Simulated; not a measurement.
Reactions of ClH$_{3}$OSSi, SMILES `O[SiH](S)Cl`.

Gas-phase electronic energies from the program, PBE0-D4/def2-TZVP geometries. CBS: MP2 limit from def2 TZ/QZ plus the TZ coupled-cluster correction, frozen cores. This one scheme is used for every species. Double bonds are as drawn, so ΔE can hold a change between cis and trans. Functionals use def2-TZVPP. For Ge outer-core shells are correlated without core-valence functions, which leaves a few kJ/mol of doubt a bond. Scalar relativity is left out up to krypton. One conformer a species, not always the lowest. Close contacts that the SMILES don't draw, and that count in the energies: S···B 2.13 Å in `CB[SiH](O)S`.

| reaction | MP2/CBS(def2) (kJ/mol) | r2SCAN-D4 (kJ/mol) | CCSD(T)/CBS(def2) (kJ/mol) |
| --- | --- | --- | --- |
| `O[SiH](S)Cl` + `CB[SiH](O)Cl` → `O[Si@@H](Cl)[Si@@H](O)Cl` + `CBS` | -41 | -46 | -42 |
| `O[SiH](S)Cl` + `CBCC` → `CB[SiH](O)S` + `CCCl` | 194 | 183 | 191 |
| `O[SiH](S)Cl` + `F/C=[CH]/[GeH3]` → `O[SiH](S)[GeH3]` + `F/C=C/Cl` | 177 | 160 | 167 |
| `O[SiH](S)Cl` + `CCl` → `O[SiH](Cl)CCl` + H₂S | 67 | 66 | 63 |
| `O[SiH](S)Cl` + H₂O → `O[SiH](O)S` + HCl | 4 | -3 | -1 |
| `O[SiH](S)Cl` + `N[SiH](O)Cl` → `O[Si@@H](Cl)N[Si@@H](O)Cl` + H₂S | -14 | -14 | -17 |
| `O[SiH](S)Cl` + H₂ → `O[SiH2]S` + HCl | 96 | 92 | 86 |
| `O[SiH](S)Cl` + `C#C[SiH](Cl)Cl` → `O[SiH](Cl)C#C[SiH](Cl)Cl` + H₂S | 26 | 26 | 25 |
| `O[SiH](S)Cl` + `C[O][AlH][SiH2][SiH3]` → `O[SiH](S)[SiH2][SiH3]` + `C[O][AlH][Cl]` | -53 | -50 | -51 |
| `O[SiH](S)Cl` + `F[SiH](Cl)[SiH2][SiH3]` → `O[Si@H](Cl)[Si@H](F)Cl` + `[SiH3][SiH2]S` | 28 | 29 | 27 |

Largest T1 diagnostic: 0.014, for `C[O][AlH][SiH2][SiH3]`.

Wall times of runs on species here (2 to 14 atoms): PBE0-D4/def2-TZVPP single point (28 runs), 0.05 to 8 s each on 2 to 4 threads, plus one NVIDIA H100 GPU for 3 of the runs; PBE0-D4/def2-TZVP vibrational analysis (18 runs), 0.15 s to 4.8 min each on 2 to 4 threads, plus one NVIDIA H100 GPU for one of the runs. They ran on various AMD EPYC, Arm Neoverse and Intel Xeon processors (where recorded). Some hosts and some GPUs were shared with other jobs. The program was a development build.
